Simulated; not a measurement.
Species: C$_{3}$H$_{6}$Si, SMILES `C1=[SiH]CC1` (charge 0, multiplicity 1).

Task: Give a relaxed geometry from B3LYP-D3(BJ)/def2-TZVP.

Result: One answer among several that fit: the end point of this relaxation (other conformers can exist; outside a Z-matrix the atoms follow the SMILES, hydrogens last).
Z-matrix (Å, degrees):
```
C
H 1 1.0947
H 1 1.0947 2 107.52
C 1 1.5331 2 113.04 3 125.46
H 4 1.0780 1 125.08 2 -61.21
C 1 1.5744 2 111.10 3 -121.76
H 6 1.0891 1 113.52 2 122.21
H 6 1.0891 7 108.69 1 127.34
Si 4 1.7065 5 143.72 1 180.00
H 9 1.4820 4 139.43 5 0.00
```
